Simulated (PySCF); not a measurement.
This PySCF input asks for the NMR shieldings of `InChI=1S/C5H12ClGeN/c1-2-5-3-4-7(5,6)8/h5H,2-4,8H2,1H3/t5-,7-/m1/s1`; the geometry comes from GFN2-xTB.

```python
import basis_set_exchange as bse
import numpy as np
from pyscf import gto, dft
from pyscf.prop import nmr

atoms = """
C    -2.757210    0.359312   -0.218422
C    -1.458480    0.539227    0.561780
C    -0.233805    0.279933   -0.298300
C     0.006646   -1.203285   -0.659887
C     1.389149   -1.554865   -0.068610
Ge    1.605656    0.327546    0.624490
N     3.081751    1.255240    0.030335
Cl    1.663411    0.635666    2.728711
H    -2.811001    1.074052   -1.037229
H    -3.616318    0.515374    0.430195
H    -2.820883   -0.642752   -0.636318
H    -1.411879    1.560270    0.949676
H    -1.447391   -0.138092    1.419044
H    -0.288851    0.905261   -1.192289
H    -0.769996   -1.831671   -0.225629
H    -0.005915   -1.348719   -1.739586
H     1.335543   -2.334547    0.687616
H     2.110616   -1.872035   -0.817715
H     3.193007    1.314095   -0.971209
H     3.230801    2.170667    0.430312
"""
names = dict.fromkeys(["C", "Ge", "N", "Cl", "H"], "pcSseg-1")
basis = {el: gto.basis.parse(bse.get_basis(n, elements=[el], fmt="nwchem")) for el, n in names.items()}
mol = gto.M(atom=atoms, basis=basis, charge=0, verbose=0)
mf = dft.RKS(mol, xc="PBE0")
mf.grids.level = 2
mf.grids.alignment = dft.numint.BLKSIZE   # the property module wants whole blocks of grid points
mf.conv_tol = 1e-9
mf.kernel()

calc = nmr.RKS(mf)   # GIAO
C = mf.mo_coeff
Co = C[:, mf.mo_occ > 0]
resp = mf.gen_response(singlet=True, hermi=2)
def vind(x):   # induced exchange potential for any number of trial vectors
    d = np.einsum("pi,xij,qj->xpq", C, 2 * x.reshape(-1, C.shape[1], Co.shape[1]), Co, optimize=True)
    return np.einsum("xpq,pi,qj->xij", resp(d - d.transpose(0, 2, 1)), C, Co, optimize=True).ravel()
mo1, _ = nmr.rhf.solve_mo1(calc, with_cphf=vind)
sigma = calc.kernel(mo1)
for i, s in enumerate(sigma):   # ppm
    w = np.linalg.eigvalsh((s + s.T) / 2)
    print("%2d %-2s iso %8.1f  s11 %8.1f  s22 %8.1f  s33 %8.1f" % (i, mol.atom_pure_symbol(i), w.mean(), *w))
```

Task: What are the results?

Result: 
```
 0 C  iso    170.2  s11    153.7  s22    168.9  s33    188.1
 1 C  iso    156.5  s11    146.7  s22    154.7  s33    168.1
 2 C  iso    111.1  s11     43.9  s22    129.9  s33    159.4
 3 C  iso    160.5  s11    146.2  s22    158.8  s33    176.4
 4 C  iso    143.2  s11     80.7  s22    165.8  s33    183.2
 5 Ge iso   1210.3  s11   1099.3  s22   1191.7  s33   1340.0
 6 N  iso    228.5  s11    190.7  s22    234.5  s33    260.2
 7 Cl iso    940.7  s11    872.7  s22    919.5  s33   1029.7
 8 H  iso     31.1  s11     26.7  s22     29.0  s33     37.6
 9 H  iso     30.5  s11     25.5  s22     27.6  s33     38.5
10 H  iso     30.8  s11     26.0  s22     30.7  s33     35.7
11 H  iso     30.0  s11     23.8  s22     30.9  s33     35.2
12 H  iso     30.0  s11     24.7  s22     31.7  s33     33.5
13 H  iso     28.7  s11     26.4  s22     27.6  s33     31.9
14 H  iso     30.2  s11     25.4  s22     30.0  s33     35.2
15 H  iso     29.7  s11     25.0  s22     28.2  s33     35.9
16 H  iso     28.9  s11     24.0  s22     27.3  s33     35.4
17 H  iso     29.1  s11     23.9  s22     27.8  s33     35.5
18 H  iso     31.0  s11     23.0  s22     27.0  s33     43.1
19 H  iso     30.7  s11     22.8  s22     27.1  s33     42.1
```

These numbers come from an equivalent density-fitted implementation of the same equations, which agrees with the script to about 0.01 ppm for H and up to a few tenths of a ppm for heavy atoms, so last digits may differ.

Relativistic effects, spin–orbit coupling among them, are left out; they matter for Ge and for the light atoms bonded to it.

Size and cost of the density-fitted run: 227 basis functions, 62 s wall time on 1 thread of an Arm Neoverse V2, shared host; peak memory 1.1 GiB.
